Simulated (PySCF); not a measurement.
**A survey of ¹⁹F NMR shifts**

PySCF 2.14 calculation with σ from GIAO-PBE0/pcSseg-1 and coordinates at the GFN2-xTB level; relativity neglected, no solvent, one conformer, fast rotation and ring inversion assumed for equivalent nuclei.

Shieldings were converted by a linear fit to measured shifts: ¹⁹F (scatter 6.0 ppm rms, 7.0 ppm with the 5 outliers that the fit left out vs CFCl3, solution or neat liquid, with a term for F on sp3 carbon). Occasional misses reach two or three times the rms, and more in compound classes unlike the fitted ones.

(1) Give the ¹⁹F shifts of `CC(C)=PCCC(F)(F)F`, `C=CS[Si@H](C[SiH3])C(F)(F)F`, `FC(F)(F)CCP1CCC1`, `C#C[C@@H]1/C(=C\C)C[C@@H]1C(F)(F)F`.

(2) Match the shifts -52.0, -65.8, -123.7, -135.5 ppm to `FC(F)(F)P1CCCCC1`, `CC[C@@H](C)/P=C\C(F)(F)F`, `C=C[C@H]1C(F)=C(C)CN1C`, `C=C[C@H](C)C/C=C(\F)N=C`.

Answers

(1) 
| compound | environment | δ (ppm) |
| --- | --- | --- |
| CC(C)=PCCC(F)(F)F | fluorine of a CF3 group (×3) | -72.7 |
| C=CS[Si@H](C[SiH3])C(F)(F)F | fluorine of a CF3 group (×3) | -59.0 |
| FC(F)(F)CCP1CCC1 | fluorine of a CF3 group (×3) | -71.9 |
| C#C[C@@H]1/C(=C\C)C[C@@H]1C(F)(F)F | fluorine of a CF3 group (×3) | -69.0 |

(2) -52.0: CC[C@@H](C)/P=C\C(F)(F)F (fluorine of a CF3 group); -65.8: FC(F)(F)P1CCCCC1 (fluorine of a CF3 group); -123.7: C=C[C@H](C)C/C=C(\F)N=C (vinylic fluorine); -135.5: C=C[C@H]1C(F)=C(C)CN1C (vinylic fluorine).

Run times: 8 timed runs behind this (PBE0/pcSseg-1 NMR shielding; inputs of 19 to 22 atoms) needed 41 s to 3.2 min of wall time each (median 1.7 min), on one thread of various AMD EPYC, Arm Neoverse and Intel Xeon processors (where recorded). Some hosts were shared, so the times are rough.
